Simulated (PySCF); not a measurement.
C₆ coefficients of unlike pairs at UHF

Calculated with PySCF 2.14 from the dipole response of each species, C₆(A,B) = (3/π) ∫ α_A(iu) α_B(iu) du, in atomic units, from isotropic polarisabilities. For ions this is the dispersion term alone; charge-induced terms of lower order in 1/R come first.

| species | configuration | basis | relativity | α (bohr³) | C₆ (like pair) |
| --- | --- | --- | --- | --- | --- |
| N⁺ | [He] 2s2 2p2 (3P) | def2-QZVPPD (8s4p4d2f1g) | none | 3.926 | 8.211 |
| Co⁺ | [Ar] 3d8 (3F) | dyall-av2z (16s12p7d2f) | none | 6.158 | 20.09 |
| Fr⁺ | [Rn] (1S) | aug-cc-pwCVTZ-X2C with one added diffuse shell each of s, p, d, f type (13s12p10d6f) | spin-free X2C | 19.55 | 197.6 |
| C³⁺ | [He] 2s1 (2S) | aug-cc-pVTZ (5s4p3d2f) | none | 3.480 | 2.892 |

Task: Estimate C₆ for C³⁺ with N⁺.

Result: The integral gives 4.512. The combination rule 2 C_A C_B / (C_A α_B/α_A + C_B α_A/α_B) gives 4.505 and the geometric mean 4.873.

No spin-orbit coupling is included.

The other pairs:

```csv
pair,C₆
"C³⁺, Fr⁺",22.41
"Fr⁺, N⁺",40.23
"Fr⁺, Co⁺",62.20
"C³⁺, Co⁺",6.888
"Co⁺, N⁺",12.74
```
